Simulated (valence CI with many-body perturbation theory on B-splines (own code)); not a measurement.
**No⁹⁶⁺: E2, E3, M1, M2 decay**

Method: relativistic CI+MBPT: four valence electrons over a frozen Dirac-Fock core [He], a basis of 11 s, 11 p, 10 d, 8 f, 5 g, 2 h functions for each j, with the one-electron correlation potential Σ1, the two-electron term Σ2, the three-electron term Σ3, Breit, model QED; selected CI, second order for the rest, scaled by the run's own slope (own B-spline code, finite nucleus).

No measured spectrum was set against this ion. As an estimate, large intervals hold to a few tenths of a per cent, small ones and those within an open d or f shell to about a per cent. Among the levels kept, up to 1000 cm⁻¹ of a level comes from second order outside the variational space, and about a tenth of that is noise between levels of different J, which matters for small intervals.

Lines 1 to 50 of 112 in falling wavelength, among levels below 34770 eV, chosen from the decays that carry over 1 % of a level's rate. Wavelengths and rates use the calculated energies. Electric multipoles are in the length gauge with retardation, E1 and E2 with the static RPA response of the core. M1 uses the relativistic operator with retardation. Weak lines are less certain than strong ones. Lines between different terms over intervals too small for the method are left out, as are lines whose strength nearly cancels. The highest levels of a list are the least certain.

Levels are named by their leading jj configuration (3d3/2^4 stands for four electrons in 3d with j = 3/2), which in mixed levels can hold well under half, so a name can repeat and another be missing. Letters in brackets count levels of one name in rising energy.

| λ vac (Å) | Upper | Lower | Type | A (s⁻¹) | Branch % |
| --- | --- | --- | --- | --- | --- |
| 1.850 | (2s 2p1/2 2p3/2 3p3/2) J=3 [a] | (2s 2p1/2^2 3p3/2) J=2 | M1 | 1.38e+12 | 1.1 |
| 1.849 | (2s 2p1/2 2p3/2 3d5/2) J=4 [a] | (2s 2p1/2^2 3d5/2) J=3 | M1 | 1.44e+12 | 1.1 |
| 1.848 | (2s 2p1/2 2p3/2^2) J=2 [a] | (2s 2p1/2^2 2p3/2) J=2 | M1 | 1.91e+12 | 1.9 |
| 1.840 | (2s^2 2p1/2 2p3/2) J=1 | (2s^2 2p1/2^2) J=0 | M1 | 1.67e+12 | 100.0 |
| 1.839 | (2s 2p1/2 2p3/2 3d5/2) J=5 | (2s 2p1/2^2 3d5/2) J=3 | E2 | 3.64e+10 | 1.6 |
| 1.836 | (2s^2 2p1/2 2p3/2) J=2 | (2s^2 2p1/2^2) J=0 | E2 | 3.81e+10 | 100.0 |
| 1.821 | (2s^2 2p3/2 3p1/2) J=1 | (2s^2 2p1/2 3p1/2) J=0 | M1 | 8.58e+11 | 1.7 |
| 1.818 | (2s^2 2p3/2^2) J=2 | (2s^2 2p1/2 2p3/2) J=2 | M1 | 1.28e+12 | 23.8 |
| 1.818 | (2s^2 2p3/2^2) J=2 | (2s^2 2p1/2 2p3/2) J=2 | E2 | 6.98e+10 | 1.3 |
| 1.815 | (2s^2 2p3/2^2) J=2 | (2s^2 2p1/2 2p3/2) J=1 | M1 | 1.27e+12 | 23.6 |
| 1.811 | (2s^2 2p3/2 3p3/2) J=1 | (2s^2 2p1/2 3p3/2) J=1 | M1 | 1.08e+12 | 1.2 |
| 1.811 | (2s^2 2p3/2 3p3/2) J=3 | (2s^2 2p1/2 3p3/2) J=2 | M1 | 1.30e+12 | 1.4 |
| 1.810 | (2s^2 2p3/2 3d5/2) J=4 | (2s^2 2p1/2 3d5/2) J=3 | M1 | 1.29e+12 | 17.2 |
| 1.796 | (2s^2 2p3/2 3p1/2) J=2 | (2s^2 2p1/2 3p1/2) J=1 | M1 | 1.30e+12 | 2.8 |
| 1.791 | (2s^2 2p3/2^2) J=0 | (2s^2 2p1/2 2p3/2) J=2 | E2 | 1.07e+11 | 1.9 |
| 1.788 | (2s^2 2p3/2^2) J=0 | (2s^2 2p1/2 2p3/2) J=1 | M1 | 2.64e+12 | 47.1 |
| 1.787 | (2s^2 2p3/2 3p3/2) J=0 | (2s^2 2p1/2 3p3/2) J=1 | M1 | 1.32e+12 | 1.2 |
| 1.707 | (2s 2p1/2^2 2p3/2) J=2 | (2s^2 2p1/2^2) J=0 | M2 | 8.55e+09 | 10.6 |
| 0.7493 | (2s 2p1/2^2 3p1/2) J=0 | (2s 2p1/2^2 2p3/2) J=1 | M1 | 1.87e+12 | 7.0 |
| 0.7442 | (2s^2 2p3/2 3p1/2) J=2 | (2s^2 2p3/2^2) J=0 | E2 | 3.61e+12 | 7.9 |
| 0.7441 | (2s^2 2p3/2 3p1/2) J=1 | (2s^2 2p3/2^2) J=0 | M1 | 6.17e+11 | 1.2 |
| 0.7433 | (2s^2 2p1/2 3p1/2) J=1 | (2s^2 2p1/2 2p3/2) J=2 | E2 | 9.29e+12 | 42.6 |
| 0.7433 | (2s^2 2p1/2 3p1/2) J=1 | (2s^2 2p1/2 2p3/2) J=2 | M1 | 1.58e+12 | 7.3 |
| 0.7430 | (2s 2p1/2^2 3p1/2) J=0 | (2s 2p1/2^2 2p3/2) J=2 | E2 | 1.86e+13 | 70.2 |
| 0.7427 | (2s^2 2p1/2 3p1/2) J=1 | (2s^2 2p1/2 2p3/2) J=1 | E2 | 9.31e+12 | 42.7 |
| 0.7427 | (2s^2 2p1/2 3p1/2) J=1 | (2s^2 2p1/2 2p3/2) J=1 | M1 | 3.19e+11 | 1.5 |
| 0.7396 | (2s^2 2p3/2 3p1/2) J=2 | (2s^2 2p3/2^2) J=2 | E2 | 1.30e+13 | 28.4 |
| 0.7396 | (2s^2 2p3/2 3p1/2) J=2 | (2s^2 2p3/2^2) J=2 | M1 | 9.47e+11 | 2.1 |
| 0.7395 | (2s^2 2p3/2 3p1/2) J=1 | (2s^2 2p3/2^2) J=2 | E2 | 9.35e+12 | 18.9 |
| 0.7395 | (2s^2 2p3/2 3p1/2) J=1 | (2s^2 2p3/2^2) J=2 | M1 | 1.57e+12 | 3.2 |
| 0.7391 | (2s^2 2p1/2 3p1/2) J=0 | (2s^2 2p1/2 2p3/2) J=2 | E2 | 1.86e+13 | 47.5 |
| 0.7385 | (2s^2 2p1/2 3p1/2) J=0 | (2s^2 2p1/2 2p3/2) J=1 | M1 | 1.84e+12 | 4.7 |
| 0.6694 | (2s 2p1/2 2p3/2 3p3/2) J=4 | (2s 2p1/2 2p3/2^2) J=2 [b] | E2 | 8.87e+11 | 1.3 |
| 0.6637 | (2s 2p1/2 2p3/2 3p3/2) J=4 | (2s 2p1/2 2p3/2^2) J=3 | E2 | 6.84e+12 | 10.3 |
| 0.6635 | (2s^2 2p3/2 3p3/2) J=2 | (2s^2 2p3/2^2) J=0 | E2 | 4.16e+12 | 3.8 |
| 0.6635 | (2s 2p1/2 2p3/2 3p3/2) J=3 [a] | (2s 2p1/2 2p3/2^2) J=2 [a] | E2 | 6.79e+12 | 5.2 |
| 0.6633 | (2s 2p1/2 2p3/2 3p3/2) J=0 [b] | (2s 2p1/2 2p3/2^2) J=2 [b] | E2 | 1.21e+13 | 2.7 |
| 0.6632 | (2s 2p1/2^2 3p3/2) J=2 | (2s 2p1/2^2 2p3/2) J=2 | E2 | 6.92e+12 | 1.9 |
| 0.6629 | (2p1/2^2 2p3/2 3p3/2) J=0 | (2p1/2^2 2p3/2^2) J=2 | E2 | 1.98e+13 | 1.3 |
| 0.6626 | (2s^2 2p1/2 3p3/2) J=2 | (2s^2 2p1/2 2p3/2) J=2 | E2 | 7.28e+12 | 10.3 |
| 0.6625 | (2s^2 2p1/2 3p3/2) J=1 | (2s^2 2p1/2 2p3/2) J=2 | E2 | 5.22e+12 | 8.5 |
| 0.6621 | (2s^2 2p1/2 3p3/2) J=2 | (2s^2 2p1/2 2p3/2) J=1 | E2 | 3.15e+12 | 4.5 |
| 0.6620 | (2s^2 2p1/2 3p3/2) J=1 | (2s^2 2p1/2 2p3/2) J=1 | E2 | 5.26e+12 | 8.6 |
| 0.6616 | (2s^2 2p3/2 3p3/2) J=3 | (2s^2 2p3/2^2) J=2 | E2 | 8.36e+12 | 9.2 |
| 0.6616 | (2s^2 2p3/2 3p3/2) J=1 | (2s^2 2p3/2^2) J=2 | E2 | 8.37e+12 | 9.5 |
| 0.6583 | (2s^2 2p3/2 3p3/2) J=0 | (2s^2 2p3/2^2) J=2 | E2 | 2.12e+13 | 19.6 |
| 0.6445 | (2s 2p1/2 2p3/2 3d5/2) J=5 | (2s 2p1/2 2p3/2^2) J=3 | M2 | 1.13e+12 | 49.4 |
| 0.6445 | (2s 2p1/2 2p3/2 3d5/2) J=5 | (2s 2p1/2 2p3/2^2) J=3 | E3 | 6.72e+10 | 2.9 |
| 0.6423 | (2s^2 2p3/2 3d5/2) J=4 | (2s^2 2p3/2^2) J=2 | M2 | 1.12e+12 | 15.0 |
| 0.6423 | (2s^2 2p3/2 3d5/2) J=4 | (2s^2 2p3/2^2) J=2 | E3 | 8.52e+10 | 1.1 |

Time and hardware: the calculation behind this took 1.7 min of wall time on one thread of Arm Neoverse V1. The host was shared with other jobs.
